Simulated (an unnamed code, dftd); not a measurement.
System: H₂BO₂, charge 0, doublet. H2BO2 (SMILES [O]BO, doublet).
B3LYP-D3(BJ)/def2-TZVP minimum from the unnamed code:
```xyz
5

B     -0.2620    -0.1727    -0.2130
H     -1.0707    -0.8373    -0.8288
O     -0.2955     1.0810    -0.6439
O      0.5417    -0.6677     0.7646
H      0.4116    -1.6060     0.9287
```
Charge 0, spin multiplicity 2.

Wanted: enthalpy of formation at 298 K (by atomisation, with harmonic B3LYP-D3(BJ) thermal terms and the atoms' measured values of the G2/97 table; no spin-orbit terms), in kcal/mol. UHF or UKS for unpaired electrons; spin-orbit terms are left out. Cores are frozen in correlated methods. Rows without X2C or -DK are non-relativistic. CBS(X,Y): correlation extrapolated as X^-3, Hartree-Fock from the larger set. A bracket is a step between two methods taken in the basis named. The functionals are non-relativistic, so their misses hold any scalar relativity. Double hybrids freeze cores in their MP2 part. '+ core + X2C': CCSD(T) terms for core correlation (cc-pwCVTZ) and scalar relativity (cc-pVTZ-DK). For partners of very few electrons the exact lower level stands in for a higher one.

```csv
level,program,enthalpy of formation at 298 K (kcal/mol),difference against the last row
B2PLYP-D3(BJ)/def2-TZVPD,unnamed code + dftd3,-88.5,3.4
B2GP-PLYP-D3(BJ)/def2-TZVPD,unnamed code + dftd3,-85.9,6.0
B2GP-PLYP-D4/def2-TZVPD,unnamed code + dftd4,-85.7,6.2
CCSD(T)/cc-pVTZ,unnamed code,-77.4,14.5
CCSDT(Q)/cc-pVDZ,unnamed code,-52.2,39.7
"CCSD(T)/CBS(cc-pVTZ,cc-pVQZ) + [CCSDT(Q) - CCSD(T)]/cc-pVDZ + core + X2C",unnamed code,-91.9,0.0
```
